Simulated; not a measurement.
Q: The mean radii <r> (bohr) of the occupied orbitals of an atom or ion are listed with their occupations. Method: scalar-relativistic Kohn-Sham, PBE, spin-unpolarised, spherical densities, finite nucleus; Fermi nuclear charge, rms radius of each element as measured or else 0.836 A^(1/3) + 0.57 fm; computed with a radial shooting solver on a logarithmic mesh with Libxc functionals.

| orbital | occ. | <r> |
|---|---|---|
| 1s | 2 | 0.01473 |

Name the element and its charge.

A: Z = 87, francium, charge +85: Fr85+ in [He]. The 1s radius gives Z: for a bare nucleus <r> = (2 gamma + 1)/(2Z) with gamma = sqrt(1 - (Z/c)^2), 0.01463 bohr for Z = 87, and screening makes it slightly larger (0.01473 here). The occupations add up to 2, and the charge is Z minus that.

Time and hardware: the calculation behind this took 0.04 s of wall time on one thread (processor not recorded).
